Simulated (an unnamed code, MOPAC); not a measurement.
Species: CsCl, net charge 0, singlet state. SMILES: [Cl-].[Cs+]

Atoms: Cs1, Cl2. Bonds: Cs1-Cl2.

Bond lengths (Å) and angles (degrees) optimised at PM7 with MOPAC; MNDO with MOPAC; MP2/6-31G* with LANL2DZ past Ar with the unnamed code, each started from the B3LYP-D3(BJ)/def2-TZVP structure (unnamed code) of the last column. A row stands for all coordinates that are equal there. 6-31G* holds six Cartesian d functions.

| coordinate | PM7 | MNDO | MP2/6-31G* with LANL2DZ past Ar | B3LYP-D3(BJ)/def2-TZVP |
|---|---|---|---|---|
| Cs1-Cl2 | 2.905 | 2.912 | 3.207 | 2.960 |

Mean signed difference of all 1 bond lengths from B3LYP-D3(BJ)/def2-TZVP: PM7 -0.055 Å, MNDO -0.047 Å, MP2/6-31G* with LANL2DZ past Ar 0.248 Å.
